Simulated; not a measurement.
Reaction (ligand exchange at the Si–C bond): `B[SiH2]CS` + NH₃ → `B[SiH2]N` + CH₃SH

Program: an electronic-structure code. Geometries: PBE0-D4/def2-TZVP. ΔE: electronic, gas phase. CCSD(T)/CBS adds triple-zeta CCSD(T) − MP2 to the extrapolated MP2 energy (def2 sets, frozen cores). This one scheme is used for every species. Functionals use def2-TZVPP. B3LYP here is the variant with VWN-RPA as its local correlation; programs differ in this. One conformer a species, not always the lowest.

```json
{"level": "PBE0-D4", "ΔE (kcal/mol)": "-10.7", "difference from CCSD(T)/CBS": "0.4"}
{"level": "B2PLYP", "ΔE (kcal/mol)": "-12.8", "difference from CCSD(T)/CBS": "-1.7"}
{"level": "PBE-QIDH", "ΔE (kcal/mol)": "-11.6", "difference from CCSD(T)/CBS": "-0.5"}
{"level": "BLYP", "ΔE (kcal/mol)": "-13.0", "difference from CCSD(T)/CBS": "-1.9"}
{"level": "r2SCAN", "ΔE (kcal/mol)": "-11.9", "difference from CCSD(T)/CBS": "-0.8"}
{"level": "B3LYP", "ΔE (kcal/mol)": "-13.4", "difference from CCSD(T)/CBS": "-2.3"}
{"level": "CAM-B3LYP", "ΔE (kcal/mol)": "-13.8", "difference from CCSD(T)/CBS": "-2.7"}
{"level": "CCSD(T)/def2-SVP", "ΔE (kcal/mol)": "-11.0", "difference from CCSD(T)/CBS": "0.1"}
{"level": "CCSD(T)/def2-TZVPP", "ΔE (kcal/mol)": "-11.2", "difference from CCSD(T)/CBS": "-0.1"}
{"level": "MP2/def2-QZVPP", "ΔE (kcal/mol)": "-11.3", "difference from CCSD(T)/CBS": "-0.2"}
{"level": "CCSD(T)/CBS", "ΔE (kcal/mol)": "-11.1", "difference from CCSD(T)/CBS": "0"}
```

Q: What do rigid-rotor, harmonic-oscillator terms from PBE0-D4/def2-TZVP frequencies (298.15 K, 1 bar) make of the CCSD(T)/CBS value? (Estimate.)

A: the program gave: ΔZPE = +0.6 kcal/mol, ΔH = -11.2 kcal/mol, ΔS = 8 J/(mol·K), ΔG = -11.7 kcal/mol.

Largest T1 diagnostic among the species: 0.011.

In def2-TZVPP, CCSD(T) changes the Hartree–Fock value by +4.3 kcal/mol (the triples alone add +0.7 kcal/mol) and MP2 changes it by +4.2 kcal/mol. Leaving LDA and LC-ωPBE aside and taking each functional with its dispersion term where it has one, the values, not all of them listed here, spread over 3.1 kcal/mol, from CAM-B3LYP-D4 to revPBE-D4.

CCSD(T)/CBS has its own doubt, a few kJ/mol and more with outer-core shells, so smaller differences from it don't rank the levels.

Wall times of runs on species here (4 to 11 atoms): CCSD(T)/def2-SVP single point (4 runs), 0.2 to 5.5 s each; PBE0-D4/def2-TZVPP single point (4 runs), 0.35 to 6 s each; PBE-D4/def2-TZVPP single point (4 runs), 0.4 to 5 s each; CCSD(T)/def2-QZVPP single point (2 runs), 10 to 14 s each; CCSD(T)/def2-TZVPP single point (4 runs), 1.4 s to 10 min each; PBE0-D4/def2-TZVP vibrational analysis (4 runs), 7.5 s to 3.8 min each. They ran on 2 to 4 threads of various AMD EPYC, Arm Neoverse and Intel Xeon processors. The hosts were shared with other jobs. The program was a development build.
